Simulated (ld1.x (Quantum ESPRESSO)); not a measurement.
## Logarithmic derivatives: Cm (Z = 96), TM

Cm, norm-conserving Troullier–Martins (Kleinman–Bylander form), made with ld1.x (Quantum ESPRESSO) 7.5 (PBEsol, scalar-relativistic). Core [Xe] 4f14 5d10, reference 5f7 6s2 6p6 6d1 7s1 7p0 (charge +1). Waves: 6s (bound): rc 1.35 bohr; 6p (bound): rc 2.00 bohr; 5f (bound): rc 1.55 bohr; 6d (bound): rc 2.65 bohr. Local part: the d channel. Core correction: Bessel-smoothed model core inside 0.65 bohr.

Occupied shells without a wave of their own: 7s. They enter only through the test configuration that unscreens the potential, and ld1.x also counts them in the model core charge.

The phase is arctan(r·u′/u) with u = r·R(r), unwrapped; energies in Ry, scanned from -7 to 5 Ry. A pole is an energy at which the radial function vanishes at the test radius. The pseudo phase is shifted by a multiple of π to meet the all-electron one at the reference energy, and phase errors are pseudo minus all-electron; the curves can meet again beyond the range given. Levels narrower than the energy grid can be missing from the lists of poles.

```csv
channel,radius (bohr),reference energy (Ry),"poles, all-electron","poles, pseudo",unbroken range about the reference energy with phases within 0.05 rad,phase error 1 Ry above the reference energy (rad)
s,2.91,-4.60,"-4.55, 2.00","-4.55, 0.31, 3.92",below -1.5,-0.001
p,2.91,-2.38,"-2.17, 4.00","-2.17, 3.30",below 0.0,-0.003
d,2.91,-0.58,0.44,0.42,below 2.2,-0.003
f,2.91,-0.97,"-0.90, 3.63","-0.90, 4.25",below 0.7,+0.011
```

The potential misses its own reference levels by up to 1.2 eV, so it is not fit for use. ld1.x takes every shell without a wave as core, so the model core holds the 7s electrons as well and exchange and correlation see them twice. This cancels in the reference configuration, but the file is broken for other ones, and its errors say nothing about a proper core correction.

Phases in the f channel:

```
E (Ry)  all-electron  pseudo
 -7.00         1.442   1.442
 -6.48         1.436   1.436
 -5.96         1.431   1.431
 -5.44         1.424   1.424
 -4.92         1.417   1.417
 -4.40         1.408   1.408
 -3.88         1.398   1.398
 -3.36         1.385   1.385
 -2.84         1.368   1.368
 -2.32         1.345   1.345
 -1.80         1.307   1.308
 -1.28         1.195   1.197
 -0.76        -1.732  -1.730
 -0.24        -1.881  -1.875
  0.28        -2.019  -2.000
  0.80        -2.331  -2.255
  1.32        -3.326  -3.018
  1.84        -4.223  -4.044
  2.36        -4.498  -4.410
  2.88        -4.617  -4.555
  3.40        -4.688  -4.634
  3.92        -4.741  -4.686
  4.44        -4.789  -4.726
  4.96        -4.843  -4.761
```

The calculation behind this took 2.3 s of wall time on one thread (processor not recorded).
